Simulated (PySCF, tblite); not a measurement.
Isomers of C4H13FSSi2. Level: GFN2-xTB in tblite, geometry and Hessian alike; calculated harmonic values, unscaled, isolated species. Against measured fundamentals such values can be off by several per cent, at times by over 20. Modes of hydrogen on silicon and sulfur can be 10 to 20 % off. One conformer each.

Electronic energies: PBE0/pcSseg-1 single points on the GFN2-xTB geometries (PySCF, gas phase).

```
                      SMILES  electronic energy, lowest = 0 (kcal/mol)
CS[Si@@H](F)C[C@@H](C)[SiH3]                                       0.0
        CC[Si@H](CF)SC[SiH3]                                      43.8
       CCS[Si@@H](CF)C[SiH3]                                      38.8
   CS[SiH2]C[SiH2][C@@H](C)F                                      35.9
 C[C@@H](CS)[Si@H](F)C[SiH3]                                       9.8
    C[C@H](S)C[SiH2][SiH2]CF                                      60.6
 CS[Si@@H](F)C[C@H](C)[SiH3]                                       0.0
```

**Question.** How do GFN2-xTB zero-point energies change the relative energies?

**Answer.** 
```json
{"SMILES": "CS[Si@@H](F)C[C@H](C)[SiH3]", "ZPE (kcal/mol)": "98.3", "of it from modes above 1550 cm⁻¹": "51.7", "electronic (kcal/mol)": "0.0", "with ZPE, lowest = 0 (kcal/mol)": "0.0", "lowest mode (cm⁻¹)": "10", "rings": "0"}
{"SMILES": "CS[Si@@H](F)C[C@@H](C)[SiH3]", "ZPE (kcal/mol)": "98.3", "of it from modes above 1550 cm⁻¹": "51.7", "electronic (kcal/mol)": "0.0", "with ZPE, lowest = 0 (kcal/mol)": "0.0", "lowest mode (cm⁻¹)": "35", "rings": "0"}
{"SMILES": "C[C@@H](CS)[Si@H](F)C[SiH3]", "ZPE (kcal/mol)": "96.5", "of it from modes above 1550 cm⁻¹": "50.7", "electronic (kcal/mol)": "9.8", "with ZPE, lowest = 0 (kcal/mol)": "7.9", "lowest mode (cm⁻¹)": "30", "rings": "0"}
{"SMILES": "CS[SiH2]C[SiH2][C@@H](C)F", "ZPE (kcal/mol)": "97.3", "of it from modes above 1550 cm⁻¹": "51.7", "electronic (kcal/mol)": "35.9", "with ZPE, lowest = 0 (kcal/mol)": "34.8", "lowest mode (cm⁻¹)": "24", "rings": "0"}
{"SMILES": "CCS[Si@@H](CF)C[SiH3]", "ZPE (kcal/mol)": "97.3", "of it from modes above 1550 cm⁻¹": "51.4", "electronic (kcal/mol)": "38.8", "with ZPE, lowest = 0 (kcal/mol)": "37.7", "lowest mode (cm⁻¹)": "18i", "rings": "0"}
{"SMILES": "CC[Si@H](CF)SC[SiH3]", "ZPE (kcal/mol)": "97.4", "of it from modes above 1550 cm⁻¹": "51.5", "electronic (kcal/mol)": "43.8", "with ZPE, lowest = 0 (kcal/mol)": "42.9", "lowest mode (cm⁻¹)": "22", "rings": "0"}
{"SMILES": "C[C@H](S)C[SiH2][SiH2]CF", "ZPE (kcal/mol)": "96.1", "of it from modes above 1550 cm⁻¹": "50.2", "electronic (kcal/mol)": "60.6", "with ZPE, lowest = 0 (kcal/mol)": "58.4", "lowest mode (cm⁻¹)": "35", "rings": "0"}
```

The zero-point energies span 2.2 kcal/mol, from `C[C@H](S)C[SiH2][SiH2]CF` to `CS[Si@@H](F)C[C@H](C)[SiH3]`. Slightly imaginary modes are left out of the zero-point energy: `CCS[Si@@H](CF)C[SiH3]` 17.8i cm⁻¹. The order is unchanged, ties at the printed digit aside.

**Question.** And how do the electronic energies of GFN2-xTB itself compare?

**Answer.** `CS[Si@@H](F)C[C@H](C)[SiH3]` 0.4; `CS[Si@@H](F)C[C@@H](C)[SiH3]` 0.0; `C[C@@H](CS)[Si@H](F)C[SiH3]` 16.5; `CS[SiH2]C[SiH2][C@@H](C)F` 42.8; `CCS[Si@@H](CF)C[SiH3]` 45.6; `CC[Si@H](CF)SC[SiH3]` 48.2; `C[C@H](S)C[SiH2][SiH2]CF` 62.7 kcal/mol, lowest = 0. Against the energies above, taken from the same isomer `CS[Si@@H](F)C[C@H](C)[SiH3]`, the largest difference is 6.5 kcal/mol.

**Question.** What do entropy and thermal enthalpy add at 298.15 K and 1 bar (rigid rotor, harmonic oscillator, one conformer each)?

**Answer.** 
```tsv
SMILES	point group	symmetry number	S (cal/(mol K))	H − H(0) (kcal/mol)	ZPE + H − H(0) − TS (kcal/mol)
CS[Si@@H](F)C[C@@H](C)[SiH3]	C1	1	117.5	9.06	72.3
C[C@@H](CS)[Si@H](F)C[SiH3]	C1	1	116.8	8.93	70.6
C[C@H](S)C[SiH2][SiH2]CF	C1	1	115.8	8.92	70.5
```

Not tabulated: `CS[Si@@H](F)C[C@H](C)[SiH3]` (lowest mode only 10 cm⁻¹); `CS[SiH2]C[SiH2][C@@H](C)F` (lowest mode only 24 cm⁻¹); `CCS[Si@@H](CF)C[SiH3]` (lowest mode only 18i cm⁻¹); `CC[Si@H](CF)SC[SiH3]` (lowest mode only 22 cm⁻¹).

Wall time of the runs with 21 atoms in the input: PBE0/pcSseg-1 NMR shielding in PySCF (7 runs), 34 s to 2.4 min each. They ran on one thread of various Arm Neoverse and Intel Xeon processors. The hosts were shared with other jobs.
